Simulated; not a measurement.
Computed with an electronic-structure code on PBE0-D4/def2-TZVP structures; ΔE is electronic, products minus reactants. CBS: MP2 limit from def2 TZ/QZ plus the TZ coupled-cluster correction, frozen cores. Functionals use def2-TZVPP. B3LYP here is the variant with VWN-RPA as its local correlation; programs differ in this. Each species was taken in one conformer, which may not be the lowest.

`C=C(CCl)[SiH2]F` + `BNC` → `BN(C)[SiH2]F` + `C=CCCl`  (ligand exchange at the Si–C bond)

Q: Is it downhill or uphill in electronic energy at CCSD(T)/CBS, and by how much? (An estimate is asked.)

A: the program gave: Downhill: ΔE = -12.4 kcal/mol.

Q: What do these levels give: ωB97M-V, B2PLYP, B3LYP, MP2/def2-TZVPP, SCS-MP2/def2-TZVPP, SCS-MP2/def2-QZVPP? (Estimate.)

A: Computed: ωB97M-V -11.7, B2PLYP -12.4, B3LYP -12.0, MP2/def2-TZVPP -12.5, SCS-MP2/def2-TZVPP -12.9, SCS-MP2/def2-QZVPP -13.0 kcal/mol.

Largest T1 diagnostic among the species: 0.012.

In def2-TZVPP, CCSD(T) changes the Hartree–Fock value by +2.2 kcal/mol (the triples alone add +0.4 kcal/mol) and MP2 changes it by +2.0 kcal/mol. From PBE to PBE0 (25 % exact exchange), in def2-TZVPP and without D4, ΔE moves by −0.9 kcal/mol.

Wall times of runs on species here: PBE0-D4/def2-TZVP vibrational analysis (2 runs), 28 to 64 s each. They ran on 4 threads of Arm Neoverse V1 or Arm Neoverse V2. Shared hosts; development build.
